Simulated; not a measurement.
The numbers below are computed, except where a source is named.
The radon ion Rn4+, 82 electrons, occupied as [Hg] 6p2. Code: a radial shooting solver on a logarithmic mesh with Libxc functionals. Model: scalar-relativistic Kohn-Sham, LDA (Slater exchange, Perdew-Wang correlation), spin-polarised, spherical densities, finite nucleus; open shells are filled with parallel spins first (spin-orbit coupling, left out, can overturn this in heavy ions); Fermi nuclear charge, rms radius 5.6915 fm.

Normalised radial functions P(r) = r R(r), r in bohr:

```
   r/bohr * 5p down, o 6s up (the largest magnitude, 1.22, reaches the edge; | marks zero, & curves that meet)
0.0005846                             *o
0.0007859                             *o
 0.001057                             *o
 0.001421                             *o
  0.00191                             * o
 0.002568                             * o
 0.003453                             |*o
 0.004642                             |*o
 0.006241                             | &
 0.008391                             | &
  0.01128                             | o*
  0.01517                             |o   *
  0.02039                            o|      *
  0.02742                          o  |       *
  0.03686                         o   |       *
  0.04956                          o  |    *
  0.06663                            o*
  0.08958                      *      |  o
   0.1204                  *          |    o
   0.1619                       *     | o
   0.2177                         o   |      *
   0.2927                      o      |               *
   0.3935                            o|        *
   0.5291                 *           |        o
   0.7113  *                          |        o
   0.9564   *                      o  |
    1.286            o  *             |
    1.729         o              *    |
    2.324                o           *|
    3.125                        o    *
    4.201                            o*
    5.648                             &
```

5p down: eigenvalue -171.32 eV, 3 radial nodes at r = 0.0652, 0.187, 0.450 bohr, <r> = 0.869 bohr, 90 % of the charge inside 1.24 bohr. 6s up: eigenvalue -62.947 eV, 5 radial nodes at r = 0.0173, 0.0702, 0.181, 0.402, 0.902 bohr, <r> = 1.74 bohr, 90 % of the charge inside 2.47 bohr.

The run behind this took 0.27 s of wall time on one thread (processor not recorded).
